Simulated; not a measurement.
Ionisation ladder of rhodium, from Rh to Rh5+. Each ion is in the ground configuration listed by NIST, and IE = E(next ion) - E(this ion). Calculated with a radial shooting solver on a logarithmic mesh with Libxc functionals: scalar-relativistic Kohn-Sham, PBE, spin-unpolarised, spherical densities, finite nucleus; Fermi nuclear charge, rms radius 4.4945 fm.

species  configuration  E (hartree)  IE, Delta-SCF (eV)  -e(HOMO) (eV)  HOMO  <r> HOMO (bohr)  IE, NIST (eV)       kind  error (eV)
Rh        [Kr] 4d8 5s1  -4784.03087               7.460          4.300    5s             3.31          7.459       exp.      +0.002
Rh+           [Kr] 4d8  -4783.75670              19.511         13.583    4d             1.55         18.080  semi-emp.      +1.431
Rh2+          [Kr] 4d7  -4783.03969              32.505         25.743    4d             1.44         31.060  semi-emp.      +1.445
Rh3+          [Kr] 4d6  -4781.84516              46.947         39.511    4d             1.37             42     theory      +4.947
Rh4+          [Kr] 4d5  -4780.11990              62.601         54.592    4d             1.31             63     theory      -0.399
Rh5+          [Kr] 4d4  -4777.81937              79.314         70.800    4d             1.26             80     theory      -0.686

Reference values: NIST Atomic Spectra Database (exp. = measured, semi-emp. = semi-empirical, theory = theoretical value adopted there). The ionisation energy per charge of the ion left behind rises most, in proportion, at Rh+ ([Kr] 4d8), from 7.460 to 9.755 eV. Against the entries that are not theoretical the mean signed error is +4.2 % and the largest +7.9 %. Spin polarisation and multiplet splitting are left out, so open shells lie too high by an amount that depends on their filling.

Beside tabulated values, note that spin-unpolarised runs miss the spin-polarisation part of the exchange energy of open shells.

Cost: 7 timed runs behind this took 0.13 to 5.1 s of wall time each (median 0.13 s), on one thread (processor not recorded).
